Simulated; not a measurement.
Results of a calculation; reference values are marked as such.
Md73+, configuration [Ar] 3d10.

Code: a radial shooting solver on a logarithmic mesh with Libxc functionals. Model: Dirac Kohn-Sham, BLYP, spin-unpolarised, spherical densities, finite nucleus; Fermi nuclear charge, rms radius 5.89 fm (estimated from 0.836 A^(1/3) + 0.57 fm).

Energy parts (hartree):
total: -30602.0903
kinetic: 40829.6439
electron-nucleus: -75241.9107
Hartree: 4182.1775
exchange-correlation: -372.0011

Orbitals (lengths in bohr, moments of r in powers of bohr):
orbital,occ.,eigenvalue (hartree),<r^2>,<1/r>
1s1/2,2,-5548.829,0.0001989,146.4
2s1/2,2,-1224.594,0.002866,38.01
2p1/2,2,-1193.821,0.001921,38.10
2p3/2,4,-965.9433,0.003061,25.50
3s1/2,2,-445.4396,0.01798,13.96
3p1/2,2,-431.6027,0.01588,13.89
3p3/2,4,-375.1862,0.02122,10.54
3d3/2,4,-354.4151,0.01557,10.40
3d5/2,6,-343.4001,0.01694,9.800

The highest occupied level is 3d5/2 at -9344.4 eV. The density falls to 0.001 e/bohr^3 at r = 0.46 bohr. The electron density at the nucleus is 1.312e+07 e/bohr^3. For comparison, the ionisation energy in NIST's Atomic Spectra Database is 9430 eV (theoretical). In exact Kohn-Sham theory the highest level is minus the ionisation energy, but local and semilocal functionals leave it too shallow, through self-interaction and a potential that decays too fast; potentials with the right tail come closer. Summed over all electrons, <r^2> = 0.3387 bohr^2, which gives a Langevin (diamagnetic) susceptibility term of -0.268 x 10^-6 cm^3/mol.

Timing: the run behind this took 0.06 s of wall time on one thread (processor not recorded).
